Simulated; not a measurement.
All-electron atom: the einsteinium ion Es84+ in [Ne] 3s2 3p3. All-electron calculation, scalar-relativistic Kohn-Sham, LDA (Slater exchange, VWN5 correlation), spin-polarised, spherical densities, finite nucleus; open shells are filled with parallel spins first (spin-orbit coupling, left out, can overturn this in heavy ions); Fermi nuclear charge, rms radius 5.85 fm (estimated from 0.836 A^(1/3) + 0.57 fm). Program: a radial shooting solver on a logarithmic mesh with Libxc functionals.

Normalised radial functions P(r) = r R(r), r in bohr:

| r | 2s up | 3s down | 3p down |
|---|---|---|---|
| 0.001637 | 1.9026 | 0.9781 | 0.0668 |
| 0.002031 | 2.0997 | 1.0767 | 0.0933 |
| 0.002521 | 2.2848 | 1.1676 | 0.1302 |
| 0.003104 | 2.4363 | 1.2392 | 0.1787 |
| 0.003852 | 2.5435 | 1.2849 | 0.2471 |
| 0.004781 | 2.5703 | 1.2852 | 0.3393 |
| 0.005886 | 2.4860 | 1.2239 | 0.4565 |
| 0.007306 | 2.2441 | 1.0750 | 0.6138 |
| 0.009067 | 1.8042 | 0.8181 | 0.8116 |
| 0.01116 | 1.1639 | 0.4550 | 1.0406 |
| 0.01385 | 0.2654 | -0.0407 | 1.3091 |
| 0.01706 | -0.7951 | -0.6047 | 1.5746 |
| 0.02117 | -2.0108 | -1.2103 | 1.8116 |
| 0.02628 | -3.1865 | -1.7144 | 1.9355 |
| 0.03235 | -4.0827 | -1.9477 | 1.8556 |
| 0.04015 | -4.5575 | -1.7579 | 1.4657 |
| 0.04983 | -4.4294 | -1.0197 | 0.7002 |
| 0.06135 | -3.7562 | 0.1606 | -0.3565 |
| 0.07614 | -2.6950 | 1.5964 | -1.5949 |
| 0.0945 | -1.5958 | 2.7740 | -2.6334 |
| 0.1164 | -0.7750 | 3.2324 | -3.0960 |
| 0.1444 | -0.2782 | 2.8585 | -2.8450 |
| 0.1778 | -0.0751 | 1.9530 | -2.0611 |
| 0.2207 | -0.0128 | 0.9748 | -1.1169 |
| 0.2739 | -0.0013 | 0.3412 | -0.4343 |
| 0.3372 | -0.0001 | 0.0831 | -0.1199 |
| 0.4185 | 0.0000 | 0.0116 | -0.0196 |

2s up: eigenvalue -34733 eV, 1 radial node at r = 0.0146 bohr, <r> = 0.0507 bohr, 90 % of the charge inside 0.0795 bohr. 3s down: eigenvalue -13853.7 eV, 2 radial nodes at r = 0.0136, 0.0598 bohr, <r> = 0.125 bohr, 90 % of the charge inside 0.182 bohr. 3p down (empty): eigenvalue -12392.3 eV, 1 radial node at r = 0.0575 bohr, <r> = 0.128 bohr, 90 % of the charge inside 0.190 bohr.

Timing: the calculation behind this took 0.13 s on one thread (processor not recorded).
